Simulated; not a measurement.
Reaction (substitution at a C–C bond): `CCCCC(C)C` + `CC(C)CCS` → `CC(C)CCSCCC(C)C` + `CC`

Computed with an electronic-structure code on PBE0-D4/def2-TZVP structures; ΔE is electronic, products minus reactants. CCSD(T)/CBS is the MP2 limit (def2-TZVPP, def2-QZVPP) plus CCSD(T) − MP2 in def2-TZVPP, frozen cores. This one scheme is used for every species. Functionals use def2-TZVPP. B3LYP here is the variant with VWN-RPA as its local correlation; programs differ in this. Each species was taken in one conformer, which may not be the lowest.

`CCCCC(C)C`:

```xyz
23

C    -0.983    2.564    2.114
C    -0.032    2.001    1.072
C    -0.464    0.643    0.544
C     0.489    0.077   -0.495
C     0.051   -1.239   -1.131
C    -0.045   -2.368   -0.115
C     0.994   -1.621   -2.263
H    -1.989    2.688    1.702
H    -1.062    1.897    2.977
H    -0.652    3.540    2.477
H     0.974    1.917    1.500
H     0.055    2.703    0.234
H    -1.468    0.727    0.108
H    -0.558   -0.051    1.388
H     0.624    0.821   -1.290
H     1.481   -0.062   -0.042
H    -0.948   -1.083   -1.561
H    -0.342   -3.303   -0.597
H     0.924   -2.536    0.366
H    -0.774   -2.156    0.669
H     2.007   -1.785   -1.882
H     0.673   -2.542   -2.756
H     1.048   -0.834   -3.020
```

`CC(C)CCS`:

Cartesian coordinates in Å:
```
C 0.013 1.034 -1.761
C 0.184 0.565 -0.323
C 1.655 0.361 0.008
C -0.639 -0.697 -0.087
C -0.621 -1.253 1.327
S -1.202 -0.113 2.613
H 0.554 1.966 -1.939
H 0.398 0.287 -2.464
H -1.039 1.205 -2.002
H -0.207 1.344 0.342
H 2.231 1.262 -0.217
H 1.811 0.133 1.064
H 2.078 -0.459 -0.582
H -0.278 -1.487 -0.760
H -1.678 -0.504 -0.376
H -1.206 -2.173 1.383
H 0.395 -1.509 1.637
H -2.449 0.037 2.138
```

`CC(C)CCSCCC(C)C`:

```xyz
33

C    -2.398    3.740    0.845
C    -1.286    2.728    1.075
C     0.009    3.420    1.470
C    -1.116    1.856   -0.168
C    -0.028    0.798   -0.098
S    -0.332   -0.341    1.276
C     1.114   -1.428    1.183
C     0.893   -2.736    0.438
C     0.574   -2.617   -1.048
C     0.187   -3.977   -1.611
C     1.731   -2.024   -1.839
H    -3.336    3.248    0.577
H    -2.577    4.341    1.740
H    -2.138    4.426    0.031
H    -1.584    2.077    1.905
H    -0.150    4.080    2.326
H     0.782    2.701    1.752
H     0.393    4.032    0.647
H    -0.891    2.506   -1.025
H    -2.071    1.370   -0.395
H     0.953    1.260    0.046
H    -0.002    0.242   -1.036
H     1.941   -0.850    0.762
H     1.382   -1.643    2.220
H     1.793   -3.355    0.559
H     0.078   -3.277    0.931
H    -0.296   -1.956   -1.144
H    -0.673   -4.395   -1.082
H    -0.071   -3.909   -2.671
H     1.015   -4.687   -1.516
H     2.014   -1.031   -1.485
H     1.476   -1.934   -2.898
H     2.616   -2.666   -1.766
```

`CC`:

Z-matrix (Å, degrees):
```
C
C 1 1.519
H 1 1.093 2 111.4
H 1 1.093 2 111.4 3 120.0
H 1 1.093 2 111.4 3 -120.0
H 2 1.093 1 111.4 3 180.0
H 2 1.093 1 111.4 3 -60.0
H 2 1.093 1 111.4 3 60.0
```

| level | ΔE (kJ/mol) | difference from CCSD(T)/CBS |
| --- | --- | --- |
| PBE-D4 | -0.5 | -3.7 |
| r2SCAN-D4 | 1.8 | -1.4 |
| PBE0-D4 | 2.0 | -1.2 |
| B3LYP-D4 | 0.1 | -3.1 |
| ωB97X-V | 3.8 | 0.6 |
| ωB97M-V | 3.0 | -0.2 |
| B2PLYP | 6.6 | 3.4 |
| PBE | 6.5 | 3.3 |
| r2SCAN | 4.6 | 1.4 |
| PBE0 | 8.7 | 5.5 |
| B3LYP | 10.7 | 7.5 |
| HF/def2-TZVPP | 18.2 | 15.0 |
| MP2/def2-TZVPP | 0.2 | -3.0 |
| SCS-MP2/def2-TZVPP | 3.8 | 0.6 |
| CCSD/def2-TZVPP | 8.4 | 5.2 |
| CCSD(T)/def2-TZVPP | 4.7 | 1.5 |
| HF/def2-QZVPP | 18.4 | 15.2 |
| MP2/def2-QZVPP | -0.7 | -3.9 |
| SCS-MP2/def2-QZVPP | 3.1 | -0.1 |
| HF/CBS(def2) | 18.4 | 15.2 |
| MP2/CBS(def2) | -1.4 | -4.6 |
| CCSD/CBS(def2) | 6.9 | 3.7 |
| CCSD(T)/CBS | 3.2 | 0 |

Largest T1 diagnostic among the species: 0.009.

In def2-TZVPP, CCSD(T) changes the Hartree–Fock value by −13.5 kJ/mol (the triples alone add −3.7 kJ/mol) and MP2 changes it by −18.1 kJ/mol. The D4 term adds −10.6 kJ/mol with B3LYP and −6.6 kJ/mol with PBE0; it sums over pairs of atoms, weighted by their polarisabilities, and B3LYP, whose exchange is more repulsive, gets the larger term.

CCSD(T)/CBS has its own doubt, a few kJ/mol and more with outer-core shells, so smaller differences from it don't rank the levels.

Wall-clock times of runs on species here (8 to 33 atoms): r2SCAN-D4/def2-TZVPP single point (4 runs), 1.1 to 6.5 s each on 2 to 11 threads, plus one NVIDIA H100 GPU for 3 of the runs; PBE-D4/def2-TZVPP single point (4 runs), 0.75 to 6 s each on 2 to 11 threads, plus one NVIDIA H100 GPU for 3 of the runs; wB97X-V/def2-TZVPP single point (4 runs), 2.4 to 10 s each on 2 to 11 threads, plus one NVIDIA H100 GPU for 3 of the runs; MP2/def2-QZVPP single point (3 runs), 7.5 to 16 s each on one NVIDIA H100 GPU, with 2 to 11 threads; PBE0-D4/def2-TZVP vibrational analysis, 20 s on 2 threads; CCSD(T)/def2-QZVPP single point, 4.8 min on 2 threads. The processor was AMD EPYC 7R13 (where recorded). Some hosts and some GPUs were shared with other jobs. The program was a development build.
